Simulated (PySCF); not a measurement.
**A survey of ³¹P NMR shifts**

- GIAO PBE0/pcSseg-1 shieldings
- GFN2-xTB geometry
- program: PySCF 2.14.0 with density-fitted response routines
- equivalent nuclei averaged, isolated molecule, non-relativistic, single conformer

Shieldings were converted by a linear fit to measured shifts: ³¹P (scatter 18.1 ppm rms vs H3PO4, solution or neat liquid). A few per cent of atoms miss by over 2 rms, more outside the fitted compound classes.

Problem. Give the ³¹P shifts of `CC(C)c1ccccp1`.

Solution. 
```tsv
compound	environment	δ (ppm)
CC(C)c1ccccp1	phosphorus bonded to 2 C, in a 6-membered ring	196.9
```

Problem. Order these by ³¹P shift, lowest first.
A. CC(C)c1cccpc1
B. c1cpcpc1
C. C1=CP(C2CC2)C=CC1
D. CPc1ccccc1C
E. C=Cc1c(C)ccp1C

Solution. D (-62.1 ppm, phosphorus bonded to 2 C, H), C (-40.3 ppm, phosphorus bonded to 3 C, in a 6-membered ring), E (-12.5 ppm, ring phosphorus), A (200.9 ppm, phosphorus bonded to 2 C, in a 6-membered ring), B (228.9 ppm, phosphorus bonded to 2 C, in a 6-membered ring).

Time and hardware: 6 timed runs behind this (PBE0/pcSseg-1 NMR shielding; inputs of 10 to 20 atoms) took 9.5 to 49 s of wall time each (median 40 s), on one thread of Arm Neoverse V1 or Intel Xeon 6975P-C (where recorded). Some hosts were shared, so the times are rough.
